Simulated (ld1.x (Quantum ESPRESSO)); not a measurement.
## Building the TM potential for terbium (Tb) (LDA (PZ), scalar-relativistic).

The input file (ld1.x (Quantum ESPRESSO) 7.5):

```
&input
   title='Tb', zed=65., rel=1, dft='PZ', iswitch=3,
   config='[Xe] 4f9 5d0 6s1.75 6p0.25',
   nld=4, rlderiv=3.65, eminld=-4.0, emaxld=5.0, deld=0.02
 /
 &inputp
   pseudotype=2, tm=.true., lloc=-1, rcloc=1.10,
   nlcc=.true.,
   file_pseudopw='Tb.UPF', file_wfcaegen='ae.wfc', file_wfcncgen='nc.wfc', file_beta='beta', file_chi='chi'
 /
4
6S  1  0   1.75   0.00  3.35  3.35  0.0
5P  2  1   6.00   0.00  1.55  1.55  0.0
5D  3  2   0.00   0.00  3.00  3.00  0.0
4F  4  3   9.00   0.00  0.80  0.80  0.0
 &test
   configts(1)='4f9 5p6 5d0 6s1.75 6p0.25'
 /
```

Command:

```bash
ld1.x < Tb.in > Tb.out
```

Resulting log (shortened: banner, matrices, multipoles, cross overlaps and the repeated all-electron block are left out):

```
[... start of the log left out ...]
      Integrated core pseudo-charge :  15.79

      Wfc   6S  rcut= 3.322  Using Troullier-Martins method

      Wfc   5P  rcut= 1.569  Using Troullier-Martins method

      Wfc   5D  rcut= 3.006  Using Troullier-Martins method

      Wfc   4F  rcut= 0.799  Using Troullier-Martins method

     ------------------- End of pseudopotential generation -------------------

     Computing logarithmic derivative in   3.64874

       Warning: n=4, l=3 expected 0 nodes, found 1
       Setting wfc to zero for this iteration
       (This warning will only be printed once per wavefunction)

       Warning: n=2, l=1 expected 0 nodes, found 2
       Setting wfc to zero for this iteration
       (This warning will only be printed once per wavefunction)

       Warning: n=1, l=0 expected 0 nodes, found 3
       Setting wfc to zero for this iteration
       (This warning will only be printed once per wavefunction)

       Warning: n=3, l=1 expected 1 nodes, found 2
       Setting wfc to zero for this iteration
       (This warning will only be printed once per wavefunction)

 %%%%%%%%%%%%%%%%%%%%%%%%%%%%%%%%%%%%%%%%%%%%%%%%%%%%%%%%%%%%%%%%%%%%%%%%%%%%%%
     Error in routine run_pseudo (1):
     Errors in PS-KS equation
 %%%%%%%%%%%%%%%%%%%%%%%%%%%%%%%%%%%%%%%%%%%%%%%%%%%%%%%%%%%%%%%%%%%%%%%%%%%%%%

     stopping ...
```

The run stopped because the pseudo-atom solver did not find the valence states with the expected number of nodes, which is the usual sign of a ghost state.

The run took about 0.48 s on one core of a shared server CPU.
